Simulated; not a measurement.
Results of a calculation; reference values are marked as such.
All-electron atom: Am+ in [Rn] 5f7 7p1 (not the ground configuration).

Level of theory: Dirac Kohn-Sham, BLYP, spin-unpolarised, spherical densities, point nucleus; open shells fill j = l - 1/2 first (a radial shooting solver on a logarithmic mesh with Libxc functionals).

Energy parts (eV):
| part | energy |
|---|---|
| total | -830547.46 |
| kinetic | 1039017.44 |
| electron-nucleus | -2163391.99 |
| Hartree | 307699.24 |
| exchange-correlation | -13872.15 |

Orbitals (lengths in bohr, moments of r in powers of bohr; <r^-3> diverges for s and p1/2):
orbital  occ.  eigenvalue (eV)  <r^-3>      <r>
1s1/2       2        -125353.1       -  0.01299
2s1/2       2        -23702.37       -  0.05371
2p1/2       2        -22870.85       -  0.04332
2p3/2       4        -18370.72   39740  0.05398
3s1/2       2        -6047.712       -   0.1401
3p1/2       2        -5671.320       -   0.1314
3p3/2       4        -4625.547    9995   0.1505
3d3/2       4        -4040.294    1785   0.1295
3d5/2       6        -3832.240    1347   0.1351
4s1/2       2        -1573.097       -   0.3036
4p1/2       2        -1402.233       -   0.3015
4p3/2       4        -1125.150    2684   0.3388
4d3/2       4        -856.4224   452.9   0.3342
4d5/2       6        -806.0734   332.3   0.3452
4f5/2       6        -452.3104   83.70   0.3314
4f7/2       8        -438.8295   77.99   0.3367
5s1/2       2        -357.9076       -   0.6264
5p1/2       2        -290.0522       -   0.6494
5p3/2       4        -221.8860   657.0   0.7294
5d3/2       4        -123.1748   92.83   0.8098
5d5/2       6        -113.0554   66.95   0.8379
5f5/2       6          -9.8336   7.587    1.332
5f7/2       1          -8.6868   6.769    1.387
6s1/2       2         -57.4959       -    1.390
6p1/2       2         -37.9380       -    1.559
6p3/2       4         -27.3547   95.59    1.820
7p1/2       1          -6.3453       -    4.542
7p3/2       0          -5.3377   9.639    5.188

The highest occupied level is 7p1/2 at -6.345 eV. The density falls to 0.001 e/bohr^3 at r = 4.73 bohr. Summed over all electrons, <r^2> = 80.35 bohr^2, which gives a Langevin (diamagnetic) susceptibility term of -63.6 x 10^-6 cm^3/mol.

Timing: the calculation behind this took 0.26 s of wall time on one thread (processor not recorded).
